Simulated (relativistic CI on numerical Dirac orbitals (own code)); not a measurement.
Sensitivity of the levels of Bh³⁷⁺ to α and to the nuclear radius

These numbers are calculated, not measured: Dirac-Coulomb-Breit CI, KLI orbitals optimised for each configuration, derivatives by finite differences, unscaled Slater integrals, QED left out (own radial code, finite nucleus).

Configurations in the expansion (outside the closed core [Kr] 4d10 4f14 5s2): 5p⁶5d², 5p⁶5d5f, 5p⁵5d³, 5p⁶5f², 5p⁶5d6s, 5p⁶5f6s, 5p⁶5d6p. Double excitations out of closed p, d and f shells are left out; levels of such configurations are missing from the list, as are those of other unlisted configurations, and high levels can miss mixing partners.

With x = (α/α₀)² − 1 an excitation energy changes as ω = ω₀ + qx; K = 2q/ω₀ is the relative enhancement. Terms are leading LS components, so labels can repeat. The field-shift factor is F = δν/δ⟨r²⟩ for the transition from the lowest level.

Lowest level 5p⁶5d² ³F2.

```tsv
Level	ω₀ (cm⁻¹)	q (cm⁻¹)	F (GHz/fm²)
5p⁶5d² ³P0	54457	4099	3.9
5p⁶5d² ³F3	239690	253200	66.2
5p⁶5d² ³P2	264153	252600	68.6
5p⁶5d² ³P1	272980	253800	68.6
5p⁶5d² ¹G4	276210	254800	69
5p⁶5d² ³F4	500085	505500	134
5p⁶5d² ¹D2	518302	507000	138
5p⁶5d² ¹S0	573390	504200	139
5p⁵5d³ ³D°2	1196600	85930	155
5p⁵5d³ ⁵D°1	1211340	94900	157
5p⁵5d³ ⁵D°0	1218404	85340	156
5p⁵5d³ ³F°3	1230686	84590	156
5p⁵5d³ ⁵F°3	1407418	334600	220
5p⁵5d³ ⁵S°2	1423268	337000	220
5p⁵5d³ ⁵G°4	1426749	336400	222
5p⁵5d³ ⁵D°2	1439006	341200	221
5p⁵5d³ ⁵D°1	1442606	336900	217
5p⁵5d³ ³P°0	1450883	334800	219
5p⁵5d³ ³G°5	1452199	337200	224
5p⁵5d³ ³G°3	1452695	338100	222
5p⁵5d³ ³F°4	1453522	335100	222
5p⁵5d³ ³H°6	1458368	332300	224
5p⁵5d³ ³G°4	1476563	335800	224
```

At this charge energies of transitions that change n are usually good to better than 1 %, and those within a shell (Δn = 0) to a few per cent. Terms inside the open d or f shell come out 10 to 20 % too wide with unscaled integrals.

Question: Which transition from the lowest level has the largest |K|?

Answer: 5p⁶5d² ³F3 at 239690 cm⁻¹, K = 2.11.
